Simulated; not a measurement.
A set of 12 reactions (ligand exchange), with CCSD(T)/CBS values in kJ/mol:

```tsv
reaction	ΔE
`B[SiH2]O[SiH2]F` + `[BH2][GeH2][OH]` → `[BH2][GeH2][O][SiH2]F` + `B[SiH2]O`	4.6
`O=C[SiH2][SiH2][AlH2]` + `N[SiH2]S` → `N[SiH2][S][AlH2]` + `O=C[SiH2][SiH3]`	-117.5
`O=C[SiH2][SiH2][AlH2]` + `O[SiH2]S` → `[AlH2][O][SiH2]S` + `O=C[SiH2][SiH3]`	-149.2
`B[SiH](C)CC` + `[SiH3][SiH2]N[SiH2]Cl` → `BN([SiH2][SiH3])[SiH2]Cl` + `CC[SiH2]C`	-151.1
`C[O][Sn][Cl]` + HCl → `[Cl][Sn][Cl]` + CH₃OH	-53.5
`O[SiH](F)[SeH]` + H–F → `O[SiH](F)F` + H₂Se	-92.4
`Cl[SiH2][ZnH]` + `BN[SiH2][SiH3]` → `BN([SiH2][SiH3])[SiH2]Cl` + `[ZnH2]`	-37.5
`O[SiH2][SiH2]O[SiH3]` + `C=C[SiH](O)O` → `C=C[SiH](O)O[SiH2]O` + `[SiH3]O[SiH3]`	-146.3
`FC[SiH2][SnH3]` + `N=CS` → `N=C[S][SnH3]` + `FC[SiH3]`	-29.8
`C[CH2][AlH][AlH][SiH3]` + `[OH][Ga]([OH])[SH]` → `[OH][Ga]([SH])[O][SiH3]` + `C[CH2][AlH][AlH2]`	-87.6
`N=[C](S)[SnH3]` + HBr → `[Br][SnH3]` + `N=CS`	-127.0
`CC[Se]B(O)O` + `[SiH3][TeH]` → `OB(O)[Te][SiH3]` + `CC[SeH]`	15.7
```

Calculated with an electronic-structure code (gas phase, PBE0-D4/def2-TZVP geometries, no zero-point term in ΔE). CCSD(T)/CBS is the MP2 limit (def2-TZVPP, def2-QZVPP) plus CCSD(T) − MP2 in def2-TZVPP, frozen cores. This one scheme is used for every species. DFT in def2-TZVPP. B3LYP here is the variant with VWN-RPA as its local correlation; programs differ in this. def2 core potentials past Kr. For Br, Ga, Ge, Se, Sn, Te outer-core shells are correlated without core-valence functions, which leaves a few kJ/mol of doubt a bond. Scalar relativity is left out up to krypton. Each species was taken in one conformer, which may not be the lowest.

(1) Give the mean, mean absolute and largest difference (level minus CCSD(T)/CBS, kJ/mol) for: PBE-D4, r2SCAN-D4, PBE0-D4, B3LYP-D4, PBE, r2SCAN, HF/def2-TZVPP, MP2/def2-TZVPP, SCS-MP2/def2-TZVPP, CCSD/def2-TZVPP, CCSD(T)/def2-TZVPP, HF/def2-QZVPP, MP2/CBS(def2), CCSD/CBS(def2). (An estimate is asked.)

The largest T1 diagnostic in the set is 0.017, for `C[O][Sn][Cl]` (customary mark 0.02).

CCSD(T)/CBS is a level of theory with its own doubt, and the functionals carry their triple-zeta basis error, so these figures describe this set and don't rank the functionals.

## Answers

(1) The program gave:
```json
{"level": "PBE-D4", "mean": "11.7", "mean absolute": "12.6", "largest": "30.4"}
{"level": "r2SCAN-D4", "mean": "1.9", "mean absolute": "3.7", "largest": "7.9"}
{"level": "PBE0-D4", "mean": "6.9", "mean absolute": "9.3", "largest": "19.1"}
{"level": "B3LYP-D4", "mean": "-0.7", "mean absolute": "2.1", "largest": "-4.7"}
{"level": "PBE", "mean": "12.2", "mean absolute": "13.8", "largest": "31.4"}
{"level": "r2SCAN", "mean": "2.1", "mean absolute": "4.5", "largest": "8.4"}
{"level": "HF/def2-TZVPP", "mean": "-13.4", "mean absolute": "15.7", "largest": "-34.5"}
{"level": "MP2/def2-TZVPP", "mean": "-4.3", "mean absolute": "5.6", "largest": "-11.9"}
{"level": "SCS-MP2/def2-TZVPP", "mean": "-5.7", "mean absolute": "6.4", "largest": "-13.6"}
{"level": "CCSD/def2-TZVPP", "mean": "-1.3", "mean absolute": "3.0", "largest": "-10.1"}
{"level": "CCSD(T)/def2-TZVPP", "mean": "0.0", "mean absolute": "2.6", "largest": "6.2"}
{"level": "HF/def2-QZVPP", "mean": "-14.4", "mean absolute": "16.3", "largest": "-34.2"}
{"level": "MP2/CBS(def2)", "mean": "-4.3", "mean absolute": "5.2", "largest": "-10.1"}
{"level": "CCSD/CBS(def2)", "mean": "-1.4", "mean absolute": "2.7", "largest": "-5.7"}
```

Wall times of runs on species here (2 to 16 atoms): PBE-D4/def2-TZVPP single point (44 runs), 0.2 to 5.5 s each on 2 to 4 threads, plus one NVIDIA H100 GPU for 3 of the runs; B3LYP-D4/def2-TZVPP single point (44 runs), 0.25 to 12 s each on 2 to 4 threads, plus one NVIDIA H100 GPU for 3 of the runs; r2SCAN-D4/def2-TZVPP single point (44 runs), 0.5 to 9 s each on 2 to 4 threads, plus one NVIDIA H100 GPU for 3 of the runs; MP2/def2-QZVPP single point (35 runs), 4.6 to 45 s each on 2 to 4 threads, plus one NVIDIA H100 GPU for 3 of the runs; PBE0-D4/def2-TZVP relaxation (44 runs), 0.65 s to 3.7 min each on 2 to 4 threads, plus one NVIDIA H100 GPU for 3 of the runs; PBE0-D4/def2-TZVP vibrational analysis (31 runs), 1.2 s to 6.3 min each on 2 to 4 threads. They ran on various AMD EPYC, Arm Neoverse and Intel Xeon processors (where recorded). Some hosts and some GPUs were shared with other jobs. The program was a development build.
